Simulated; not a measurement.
Values are calculated unless marked as measured or tabulated.
Species: neutral nobelium. Configuration: [Rn] 5f14 7s2.

Code: a radial shooting solver on a logarithmic mesh with Libxc functionals. Model: scalar-relativistic Kohn-Sham, LDA (Slater exchange, VWN5 correlation), spin-unpolarised, spherical densities, finite nucleus; Fermi nuclear charge, rms radius 5.9 fm (estimated from 0.836 A^(1/3) + 0.57 fm); hard spherical wall at 7 bohr.

Energy parts (eV):
total: -993876.26
kinetic: 1227710.98
electron-nucleus: -2571464.22
Hartree: 364964.66
exchange-correlation: -15087.68

Orbitals (lengths in bohr, moments of r in powers of bohr):
1s: occ. 2; eigenvalue (eV) -149829.8; <r^2> 0.0001929; <1/r> 149.7; <r> 0.01162; <r^4> 1.108e-07
2s: occ. 2; eigenvalue (eV) -29191.88; <r^2> 0.002841; <1/r> 35.36; <r> 0.04873; <r^4> 0.00001435
2p: occ. 6; eigenvalue (eV) -23250.60; <r^2> 0.002707; <1/r> 27.62; <r> 0.04692; <r^4> 0.00001474
3s: occ. 2; eigenvalue (eV) -7600.836; <r^2> 0.01827; <1/r> 12.88; <r> 0.1262; <r^4> 0.0005049
3p: occ. 6; eigenvalue (eV) -5989.200; <r^2> 0.02053; <1/r> 10.74; <r> 0.1329; <r^4> 0.0006594
3d: occ. 10; eigenvalue (eV) -4806.944; <r^2> 0.01727; <1/r> 9.831; <r> 0.1216; <r^4> 0.0005179
4s: occ. 2; eigenvalue (eV) -2042.949; <r^2> 0.08254; <1/r> 5.649; <r> 0.2704; <r^4> 0.009710
4p: occ. 6; eigenvalue (eV) -1518.815; <r^2> 0.09953; <1/r> 4.811; <r> 0.2961; <r^4> 0.01435
4d: occ. 10; eigenvalue (eV) -1068.575; <r^2> 0.1074; <1/r> 4.336; <r> 0.3058; <r^4> 0.01755
4f: occ. 14; eigenvalue (eV) -618.7608; <r^2> 0.1006; <1/r> 3.996; <r> 0.2946; <r^4> 0.01739
5s: occ. 2; eigenvalue (eV) -471.3691; <r^2> 0.3324; <1/r> 2.633; <r> 0.5452; <r^4> 0.1540
5p: occ. 6; eigenvalue (eV) -301.5614; <r^2> 0.4329; <1/r> 2.221; <r> 0.6209; <r^4> 0.2663
5d: occ. 10; eigenvalue (eV) -145.7396; <r^2> 0.5823; <1/r> 1.867; <r> 0.7159; <r^4> 0.5099
5f: occ. 14; eigenvalue (eV) -5.1454; <r^2> 1.416; <1/r> 1.278; <r> 1.061; <r^4> 5.042
6s: occ. 2; eigenvalue (eV) -63.1059; <r^2> 1.627; <1/r> 1.105; <r> 1.206; <r^4> 3.853
6p: occ. 6; eigenvalue (eV) -25.0575; <r^2> 2.790; <1/r> 0.8256; <r> 1.568; <r^4> 12.20
6d: occ. 0; eigenvalue (eV) 0.7383; <r^2> 10.70; <1/r> 0.4093; <r> 3.051; <r^4> 177.7
6f: occ. 0; eigenvalue (eV) 9.1574; <r^2> 21.17; <1/r> 0.2549; <r> 4.478; <r^4> 526.1
7s: occ. 2; eigenvalue (eV) -3.4552; <r^2> 12.69; <1/r> 0.3586; <r> 3.395; <r^4> 218.8
7p: occ. 0; eigenvalue (eV) 1.5065; <r^2> 17.84; <1/r> 0.2949; <r> 4.069; <r^4> 393.7

The highest occupied level is 7s at -3.455 eV. The electron density at the nucleus is 1.629e+07 e/bohr^3 (large components only). The density falls to 0.001 e/bohr^3 at r = 4.86 bohr. The pressure on the wall is 1.28 GPa. Summed over all electrons, <r^2> = 77.88 bohr^2, which gives a Langevin (diamagnetic) susceptibility term of -61.7 x 10^-6 cm^3/mol.

Run time: the run behind this took 0.25 s of wall time on one thread (processor not recorded).
